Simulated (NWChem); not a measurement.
```
          SMILES   formula  geometry optimised at
-  -------------  --------  ---------------------
A      ClC(Cl)Br   CHBrCl2          PBE0/def2-SVP
B  C[Si](C)(C)Cl  C3H9ClSi          PBE0/def2-SVP
C           FCBr    CH2BrF          PBE0/def2-SVP
D           C=CI     C2H3I          PBE0/def2-SVP
```

Rank by dipole moment, lowest first, as NWChem gives it at CAM-B3LYP/def2-TZVPD; def2 core potentials past Kr.

A (1.02 D), D (1.30 D), C (1.77 D), B (2.32 D)
